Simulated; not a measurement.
Reactions of AsH₄N (`N[AsH2]`).

Computed with an electronic-structure code on PBE0-D4/def2-TZVP structures; ΔE is electronic, products minus reactants. CCSD(T)/CBS is the MP2 limit (def2-TZVPP, def2-QZVPP) plus CCSD(T) − MP2 in def2-TZVPP, frozen cores. This one scheme is used for every species. DFT in def2-TZVPP. B3LYP here is the variant with VWN-RPA as its local correlation; programs differ in this. def2 core potentials past Kr. For As, In, Sn outer-core shells are correlated without core-valence functions, which leaves a few kJ/mol of doubt a bond. Scalar relativity is left out up to krypton. One conformer a species, not always the lowest.

| reaction | CCSD(T)/CBS(def2) (kcal/mol) |
| --- | --- |
| `N[AsH2]` + H₂O → `O[AsH2]` + NH₃ | -1.2 |
| `N[AsH2]` + `N[SiH3]` → `[SiH3]N[AsH2]` + NH₃ | -3.6 |
| `N[AsH2]` + H₂ → arsine + NH₃ | ? |
| `N[AsH2]` + `[F][SnH3]` → `[F][SnH2][AsH2]` + NH₃ | -26.3 |
| `N[AsH2]` + `N[CH2][InH2]` → `N[CH]([AsH2])[InH2]` + NH₃ | -6.4 |

Question: Fill in the missing values. (Estimate.)

Answer: Computed: `N[AsH2]` + H₂ → arsine + NH₃: -15.4 kcal/mol.

Largest T1 diagnostic: 0.014, for `[F][SnH3]`.

Wall times of runs on species here (2 to 11 atoms): PBE0-D4/def2-TZVPP single point (12 runs), 0.05 to 6 s each; PBE0-D4/def2-TZVP vibrational analysis (12 runs), 0.15 s to 3 min each. They ran on 2 to 4 threads of various AMD EPYC, Arm Neoverse and Intel Xeon processors (where recorded). Some hosts were shared with other jobs. The program was a development build.
